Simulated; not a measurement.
System: C₂H₄Cl₂, charge 0, singlet. C2H4Cl2 (1,1-dichloroethane, SMILES ClC(Cl)C).
B3LYP-D3(BJ)/def2-TZVP minimum from the program:
```xyz
8

C     -1.6126    -0.5750     0.3089
C     -0.1806    -0.1399     0.4961
Cl     0.9362    -1.1934    -0.4372
Cl     0.0348     1.5780     0.0161
H     -1.9006    -0.4974    -0.7382
H     -1.7249    -1.6101     0.6326
H     -2.2680     0.0597     0.9058
H      0.1470    -0.2021     1.5277
```
Charge 0, spin multiplicity 1.

Total energies in hartree. Open shells are spin-unrestricted; no spin-orbit coupling. Cores are frozen in correlated methods. No relativity. For partners of very few electrons the exact lower level stands in for a higher one.

```csv
species,HF/cc-pV(T+d)Z,CCSD(T)/cc-pV(T+d)Z,HF/cc-pV(Q+d)Z,CCSD(T)/cc-pV(Q+d)Z,CCSD(T)/cc-pV(D+d)Z,CCSDT(Q)/cc-pV(D+d)Z
"1: C2H4Cl2 (1,1-dichloroethane, SMILES CC(Cl)Cl)",-997.13225,-997.94522,-997.14459,-998.01635,-997.71115,-997.71329
2: C (triplet),-37.69157,-37.78076,-37.69331,-37.78654,-37.76038,-37.76071
3: Cl (doublet),-459.48556,-459.67356,-459.48916,-459.69449,-459.60403,-459.60445
4: H (doublet),-0.49981,-0.49981,-0.49995,-0.49995,-0.49928,-0.49928
```

Task: Work out the enthalpy of formation at 298 K (by atomisation, with harmonic B3LYP-D3(BJ) thermal terms and the atoms' measured values of the G2/97 table; no spin-orbit terms) in kcal/mol: take Hartree-Fock from cc-pV(Q+d)Z, extrapolate the CCSD(T) correlation energy as X^-3 (X = 3, 4), and add CCSDT(Q) - CCSD(T) in cc-pV(D+d)Z. The further terms named in the bracket sum to +1.01428 hartree. 1 hartree = 627.51 kcal/mol.

Result: 
Species 1: correlation (64·(-0.87176) - 27·(-0.81297))/37 = -0.91466; step -0.00214; E1 = -997.14459 + (-0.91466) + (-0.00214) = -998.06139
Species 2: correlation (64·(-0.09323) - 27·(-0.08919))/37 = -0.09618; step -0.00033; E2 = -37.69331 + (-0.09618) + (-0.00033) = -37.78982
Species 3: correlation (64·(-0.20533) - 27·(-0.18800))/37 = -0.21798; step -0.00042; E3 = -459.48916 + (-0.21798) + (-0.00042) = -459.70756
Species 4: correlation (64·(0.00000) - 27·(0.00000))/37 = 0.00000; step +0.00000; E4 = -0.49995 + (0.00000) + (+0.00000) = -0.49995
+1·E1 -2·E2 -2·E3 -4·E4 +1.01428 = -0.05255 hartree = -33.0 kcal/mol. Measured: -30.4 kcal/mol, -127.4 kJ/mol (Active Thermochemical Tables 1.112 (ions: stationary electron), as tabulated in the package chemicals); atomic spin-orbit terms, which the calculations lack, would raise the computed values. The composite differs from it by -2.5 kcal/mol; core, relativistic and spin-orbit terms are not in it. Part of the gap may also come from the tabulated value, which was not checked at its source.
